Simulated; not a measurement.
Start from `FCN[SiH2]F` and change one atom or group to get `CN[SiH2]F`.

PBE0-D4/def2-TZVP geometries, multiplicity 1. Each molecule was computed in one conformer, which needn't be the lowest.

```json
{"property": "HOMO–LUMO gap (PBE/def2-TZVPP) / eV", "`FCN[SiH2]F`": "6.74"}
{"property": "LUMO energy (PBE/def2-TZVPP) / eV", "`FCN[SiH2]F`": "-0.25"}
{"property": "size of the dipole moment (B3LYP/def2-TZVPP) / D", "`FCN[SiH2]F`": "2.80"}
{"property": "HOMO energy (B3LYP/def2-TZVPP) / eV", "`FCN[SiH2]F`": "-8.19"}
{"property": "HOMO energy (PBE/def2-TZVPP) / eV", "`FCN[SiH2]F`": "-6.98"}
{"property": "HOMO energy (ωB97M-V/def2-TZVPP) / eV", "`FCN[SiH2]F`": "-10.84"}
```

Task: What does the change do to each property? (An estimate is asked.)

Result: Computed: 
```tsv
property	`CN[SiH2]F`	shift
HOMO–LUMO gap (PBE/def2-TZVPP) / eV	5.84	-0.90
LUMO energy (PBE/def2-TZVPP) / eV	-0.13	0.12
size of the dipole moment (B3LYP/def2-TZVPP) / D	2.13	-0.67
HOMO energy (B3LYP/def2-TZVPP) / eV	-7.13	1.06
HOMO energy (PBE/def2-TZVPP) / eV	-5.97	1.01
HOMO energy (ωB97M-V/def2-TZVPP) / eV	-9.73	1.11
```

With PBE0 the HOMO rises by 1.08 eV and the LUMO rises by 0.10 eV, so the gap narrows by about 0.98 eV. PBE moves the HOMO by 1.01 eV and ωB97M-V by 1.11 eV. Dipoles are sizes alone; their direction can turn.

B3LYP here is the variant with VWN-RPA as its local correlation; programs differ in this.

Positive LUMOs are unbound, so they and the gaps depend on the basis.

Wall times of runs on species here (10 atoms): PBE0-D4/def2-TZVPP single point (2 runs), 2.2 to 3.2 s each on 2 to 4 threads; B97M-V/def2-TZVPP single point, 9 s on 2 threads; wB97M-V/def2-TZVPP single point (2 runs), 6.5 to 13 s each on 2 to 4 threads; PBE0-D4/def2-TZVP relaxation (2 runs), 22 to 42 s each on 2 to 4 threads; PBE0-D4/def2-TZVP vibrational analysis, 3.2 min on 2 threads. They ran on AMD EPYC 7B13 or AMD EPYC 7R13. The hosts were shared, and the program was a development build.
